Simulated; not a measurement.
C3H4O, SMILES `C=C[C]O` (charge 0, multiplicity 1).

Z-matrix (Å, degrees):
```
C
C 1 1.3327
H 2 1.0843 1 122.56
H 2 1.0845 3 118.35 1 180.00
H 1 1.1007 2 120.57 3 -0.02
C 1 1.4590 5 120.47 2 -179.98
O 6 1.3041 1 111.95 5 0.04
H 7 0.9836 6 114.00 1 0.00
```
Charge 0, spin multiplicity 1.

Q: Give the natural occupations of the active orbitals, the CASSCF energy and the corrected energy for the program with frozen-core SC-NEVPT2@CASSCF(2e,2o)/cc-pVTZ // PBE0-D3(BJ)/def2-TZVP.

A: 
```yaml
natural_occupations: 1.92, 0.08
CASSCF energy: -190.7779 Ha
corrected_energy: -191.4497 Ha
```
